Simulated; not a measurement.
Species: Db3+. Configuration: [Rn] 5f14 6d2.

All-electron calculation, non-relativistic Kohn-Sham, PBE, spin-polarised, spherical densities, point nucleus; open shells are filled with parallel spins first (spin-orbit coupling, left out, can overturn this in heavy ions); relativity is left out, which matters for an element this heavy. Program: a radial shooting solver on a logarithmic mesh with Libxc functionals.

Energy parts (Ry):
total: -70258.0544
kinetic: 70245.8132
electron-nucleus: -166509.3767
Hartree: 27087.0250
exchange-correlation: -1081.5159

Orbitals (lengths in bohr, moments of r in powers of bohr):
orbital  occ.  eigenvalue (Ry)       <r^4>
1s down     1        -9717.453   1.923e-07
1s up       1        -9717.453   1.923e-07
2s up       1        -1732.562  0.00002944
2s down     1        -1732.558  0.00002944
2p up       3        -1683.799  0.00001811
2p down     3        -1683.796  0.00001811
3s up       1        -457.1676   0.0009084
3s down     1        -457.1663   0.0009084
3p up       3        -432.5933   0.0007773
3p down     3        -432.5922   0.0007773
3d up       5        -386.6628   0.0004822
3d down     5        -386.6605   0.0004822
4s up       1        -124.7783     0.01593
4s down     1        -124.7760     0.01593
4p up       3        -112.8947     0.01593
4p down     3        -112.8922     0.01593
4d up       5        -90.59399     0.01544
4d down     5        -90.59084     0.01544
4f up       7        -59.27389     0.01319
4f down     7        -59.27097     0.01319
5s up       1        -29.56374      0.2454
5s down     1        -29.55825      0.2453
5p up       3        -24.56585      0.2834
5p down     3        -24.56053      0.2833
5d up       5        -15.59388      0.4059
5d down     5        -15.58806      0.4050
6s up       1         -5.75484       6.080
6s down     1         -5.68173       5.964
5f up       7         -4.60160       1.292
5f down     7         -4.58553       1.258
6p up       3         -4.29933       9.376
6p down     3         -4.21173       9.215
6d up       2         -2.15851       32.73
6d down     0         -2.05113       33.09
7s up       0         -1.72662       162.1
7s down     0         -1.63833       162.4
7p up       0         -1.37152       275.8

The highest occupied level is 6d up at -29.368 eV. Virial ratio -V/T = 2.00017. The density falls to 0.001 e/bohr^3 at r = 3.55 bohr. The spin density at the nucleus is -2.463 e/bohr^3 (1s -0.011, 2s -0.050, 3s -0.065, 4s 0.007, 5s 0.180, 6s -2.523). For comparison, the ionisation energy in NIST's Atomic Spectra Database is 33 eV (theoretical). In exact Kohn-Sham theory the highest level is minus the ionisation energy, but local and semilocal functionals leave it too shallow, through self-interaction and a potential that decays too fast; potentials with the right tail come closer.

Run time: the calculation behind this needed 0.28 s of wall time on one thread (processor not recorded).
